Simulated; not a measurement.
Results of a calculation; reference values are marked as such.
Lu3+, 68 electrons, occupied as [Xe] 4f12 6p2 (not the ground configuration).

Level of theory: scalar-relativistic Kohn-Sham, PBE, spin-polarised, spherical densities, finite nucleus; open shells are filled with parallel spins first (spin-orbit coupling, left out, can overturn this in heavy ions); Fermi nuclear charge, rms radius 5.37 fm (a radial shooting solver on a logarithmic mesh with Libxc functionals).

Energy parts (hartree):
part                       energy
total                 -14558.0073
kinetic                15903.4419
electron-nucleus      -35741.5076
Hartree                 5578.0939
exchange-correlation    -298.0356

Orbitals (lengths in bohr, moments of r in powers of bohr; r(90%) holds 90 % of the orbital's charge):
| orbital | occ. | eigenvalue (hartree) | <r^4> | r(90%) |
|---|---|---|---|---|
| 1s up | 1 | -2325.449 | 7.073e-07 | 0.0351 |
| 1s down | 1 | -2325.448 | 7.073e-07 | 0.0351 |
| 2s up | 1 | -397.5452 | 0.0001081 | 0.127 |
| 2s down | 1 | -397.5435 | 0.0001081 | 0.127 |
| 2p up | 3 | -350.0341 | 0.00008348 | 0.119 |
| 2p down | 3 | -350.0323 | 0.00008348 | 0.119 |
| 3s up | 1 | -91.73104 | 0.004027 | 0.312 |
| 3s down | 1 | -91.69118 | 0.004023 | 0.312 |
| 3p up | 3 | -77.46842 | 0.004289 | 0.318 |
| 3p down | 3 | -77.42834 | 0.004284 | 0.317 |
| 3d up | 5 | -60.32044 | 0.003337 | 0.299 |
| 3d down | 5 | -60.28973 | 0.003331 | 0.299 |
| 4s up | 1 | -19.91170 | 0.09559 | 0.684 |
| 4s down | 1 | -19.83396 | 0.09567 | 0.685 |
| 4p up | 3 | -15.21480 | 0.1264 | 0.735 |
| 4p down | 3 | -15.13882 | 0.1266 | 0.735 |
| 4d up | 5 | -9.08213 | 0.1888 | 0.814 |
| 4d down | 5 | -9.00755 | 0.1895 | 0.815 |
| 4f up | 7 | -2.30563 | 0.6752 | 1.09 |
| 4f down | 5 | -2.23463 | 0.6997 | 1.10 |
| 5s up | 1 | -3.90904 | 2.883 | 1.60 |
| 5s down | 1 | -3.87019 | 2.914 | 1.61 |
| 5p up | 3 | -2.72350 | 5.231 | 1.86 |
| 5p down | 3 | -2.69201 | 5.247 | 1.87 |
| 5d up | 0 | -1.32423 | 20.83 | 2.66 |
| 5d down | 0 | -1.29351 | 19.17 | 2.60 |
| 5f up | 0 | -0.47810 | 354.7 | 5.41 |
| 6s up | 0 | -1.15755 | 83.12 | 3.71 |
| 6s down | 0 | -1.09420 | 75.19 | 3.61 |
| 6p up | 2 | -0.88638 | 154.1 | 4.33 |
| 7p up | 0 | -0.41353 | 1802 | 7.96 |

The highest occupied level is 6p up at -24.120 eV. The configuration is held as typed, so some empty levels lie below it. The spin density at the nucleus is -0.018 e/bohr^3 (1s -0.332, 2s -0.592, 3s -8.980, 4s 3.189, 5s 6.697). The density falls to 0.001 e/bohr^3 at r = 4.46 bohr. Summed over all electrons, <r^2> = 48.19 bohr^2, which gives a Langevin (diamagnetic) susceptibility term of -38.2 x 10^-6 cm^3/mol. Spin moment in Bohr magnetons: 4. The electron density at the nucleus is 1.177e+06 e/bohr^3 (large components only).

Run on one thread of a shared host, so times are rough (Intel(R) Xeon(R) Platinum 8259CL CPU @ 2.50GHz): 0.46 s of CPU time, 0.46 s wall, 17 iterations on 2297 mesh points.
